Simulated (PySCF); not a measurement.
Geometries of 3 isomers of CH9NSi3, from PySCF, PBE0-D3(BJ)/def2-SVP geometry optimisation, gas phase. One conformer each, no zero-point energy, no frequencies.

Question: Which isomer lies lowest at this level?
A.
```xyz
14
angstrom
N     -1.965   -0.889    1.014
C     -1.180   -1.358    0.128
Si    -0.013   -0.126   -0.736
Si    -0.723    1.978    0.006
Si     2.204   -0.573   -0.104
H     -2.544   -1.625    1.435
H     -1.149   -2.436   -0.138
H     -0.121   -0.299   -2.222
H     -2.165    2.193   -0.317
H      0.081    3.045   -0.670
H     -0.501    2.088    1.478
H      2.580   -1.986   -0.424
H      3.137    0.346   -0.826
H      2.358   -0.359    1.368
```
B.
```xyz
14
angstrom
Si     2.282    0.662    0.772
Si     0.529   -0.420   -0.334
C     -0.761   -1.212    0.875
N     -1.860   -0.293    0.603
Si    -1.428    0.807   -0.679
H      3.222   -0.321    1.398
H      3.062    1.521   -0.172
H      1.711    1.525    1.852
H      1.035   -1.337   -1.402
H     -0.979   -2.265    0.609
H     -0.430   -1.202    1.931
H     -2.727   -0.404    1.116
H     -2.185    0.662   -1.967
H     -1.477    2.264   -0.328
```
C.
```xyz
14
angstrom
N     -2.022    1.055    1.313
C     -1.965    0.751    0.079
Si    -1.240   -0.848   -0.661
Si     1.007   -0.406   -1.177
Si     2.025    0.337    0.802
H     -1.660    0.290    1.897
H     -2.334    1.518   -0.630
H     -1.286   -1.901    0.404
H     -2.025   -1.292   -1.854
H      1.092    0.650   -2.235
H      1.691   -1.641   -1.674
H      1.930   -0.746    1.830
H      1.312    1.546    1.315
H      3.466    0.670    0.581
```

Answer: B. That is `[SiH3][Si@H]1CN[SiH2]1`, 18.4 kcal/mol below the next.

| SMILES | atoms numbered as above | E (Eh) | relative (kcal/mol) | relative (kJ/mol) | dipole (D) |
| --- | --- | --- | --- | --- | --- |
| [SiH3][Si@H]1CN[SiH2]1 | [SiH3:1][Si@H:2]1[CH2:3][NH:4][SiH2:5]1 | -965.92271 | 0.0 | 0.0 | 1.04 |
| [H]/N=C/[SiH]([SiH3])[SiH3] | [H]/[N:1]=[CH:2]/[SiH:3]([SiH3:4])[SiH3:5] | -965.89334 | 18.4 | 77.1 | 1.93 |
| [H]/N=C\[SiH2][SiH2][SiH3] | [H]/[N:1]=[CH:2]\[SiH2:3][SiH2:4][SiH3:5] | -965.89160 | 19.5 | 81.7 | 1.67 |

As drawn, the lowest has a four-membered ring, which the highest lacks; the highest has a C=N bond, which the lowest lacks.

Run times: 3 timed runs behind this (PBE0-D3(BJ)/def2-SVP geometry optimisation; inputs of 14 atoms) took 77 to 98 s of wall time each, on one thread of various Arm Neoverse processors. The hosts were shared with other jobs, which can slow a run.
